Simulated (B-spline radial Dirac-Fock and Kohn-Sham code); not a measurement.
**Auger decay of the M2 hole in Bk²⁺**

System: the Bk²⁺ ion in the configuration [Rn] 5f9, inside a Watson sphere of charge -2 and radius 1.8 Å (a model of the Madelung potential; inside it an electron's potential energy is raised by 16.0 eV).

Input file task.json (cfg lists n, l and occupation; rrms is the nuclear radius in fm):

```json
{"items": [{
  "Z": 97,
  "q": 2,
  "cfg": [[1, 0, 2], [2, 0, 2], [2, 1, 6], [3, 0, 2], [3, 1, 6], [3, 2, 10], [4, 0, 2], [4, 1, 6], [4, 2, 10], [4, 3, 14], [5, 0, 2], [5, 1, 6], [5, 2, 10], [5, 3, 9], [6, 0, 2], [6, 1, 6]],
  "A": 247,
  "rrms": 5.8153,
  "watson": [-2, 1.8],
  "do": ["binding", "quiet", "decay"],
  "holes": ["K", "L1", "L2", "L3", "M1", "M2", "M3", "M4", "M5", "N1", "N2", "N3", "N4", "N5", "N6", "N7"]
}]}
```

Launch: `python xray_run.py task.json out`

Calculated with a B-spline atomic structure program, using one-electron (LDA, Dirac) transition rates at Dirac-Fock energies. Kinetic energies are configuration averages from the vacuum level; the two-hole energies are estimated from single-hole states.

| transition | kinetic energy (eV) | width (meV) | share (%) |
| --- | --- | --- | --- |
| M2-M4N2 | 169.6 | 849 | 5.5 |
| M2-M3N5 | 211.7 | 315 | 2.0 |
| M2-M5N2 | 394.8 | 953 | 6.2 |
| M2-M4N3 | 488.5 | 487 | 3.2 |
| M2-M3N6 | 599.5 | 473 | 3.1 |
| M2-M3N7 | 616.0 | 371 | 2.4 |
| M2-M4N4 | 783.8 | 275 | 1.8 |
| M2-M4N5 | 839.8 | 494 | 3.2 |
| M2-M4N6 | 1231.3 | 2690 | 17.4 |
| M2-M4N7 | 1244.6 | 4250 | 27.6 |

Coster-Kronig rates are the weakest part of this model and often come out 1.5 to 2.5 times too large. The listed channels hold 72 % of the non-radiative rate. Summed by principal shells, of 15.4 eV in all: MMN 76.8 %, MMO 10.1 %, MNN 9.0 %, MNO 2.7 %, MMP 0.9 %, MNP 0.3 %.
